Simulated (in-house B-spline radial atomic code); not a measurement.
Ionisation energies with and without relativity, with size and susceptibility from the Dirac run. Dirac energy differences include first-order Breit, QED and recoil terms. NIST's values go from ground level to ground level; the uncertainty of those that are theory runs from under 0.1 % in few-electron ions to several per cent in heavy many-electron ones. Computed with a radial B-spline atomic code at the basis-set limit: non-relativistic Hartree-Fock and Dirac-Hartree-Fock, averages of the configuration (point nuclei without relativity, finite nuclei with it).

For ions that NIST doesn't list, the configuration is carried over from the isoelectronic series.

| ion | configuration | configuration after | ionisation non-relativistic (eV) | ionisation Dirac Breit and QED (eV) | tabulated value (eV) | tabulated kind | radius at density 0.001 (bohr) | diamagnetic susceptibility (10⁻⁶ cm³/mol) |
| --- | --- | --- | --- | --- | --- | --- | --- | --- |
| Mg+ | [Ne] 3s1 | [He] 2s2 2p6 | 14.721 | 14.741 | 15.03527 | measured | 3.841 | -11.065 |
| Ga+ | [Ar] 3d10 4s2 | [Ar] 3d10 4s1 | 18.460 | 18.753 | 20.51514 | measured | 3.826 | -19.706 |
| Rb+ | [Ar] 3d10 4s2 4p6 | [Ar] 3d10 4s2 4p5 | 26.556 | 26.570 | 27.28954 | measured | 3.629 | -24.897 |
| I+ | [Kr] 4d10 5s2 5p4 | [Kr] 4d10 5s2 5p3 | 18.956 | 19.009 | 19.13126 | measured | 4.213 | -40.277 |
| Lu+ | [Xe] 4f14 6s2 | [Xe] 4f14 6s1 | 11.798 | 12.597 | 14.13 | semi-empirical | 4.743 | -46.193 |
| Po+ | [Xe] 4f14 5d10 6s2 6p3 | [Xe] 4f14 5d10 6s2 6p2 | 16.173 | 16.448 | 19.3 | semi-empirical | 4.381 | -49.927 |
| Db+ | [Rn] 5f14 6d2 7s2 | [Rn] 5f14 6d2 7s1 | 11.854 | 14.964 | 14 | tabulated theory | 4.579 | -57.892 |
| Fl+ | [Rn] 5f14 6d10 7s2 7p1 | [Rn] 5f14 6d10 7s2 | 12.159 | 12.978 | - | - | 4.28 | -59.21 |
| Ts+ | [Rn] 5f14 6d10 7s2 7p4 | [Rn] 5f14 6d10 7s2 7p3 | 16.337 | 17.766 | - | - | 4.545 | -66.042 |

Run times: 36 timed runs behind this took 0.02 to 2.5 s of wall time each (median 0.46 s), on one thread (processor not recorded).
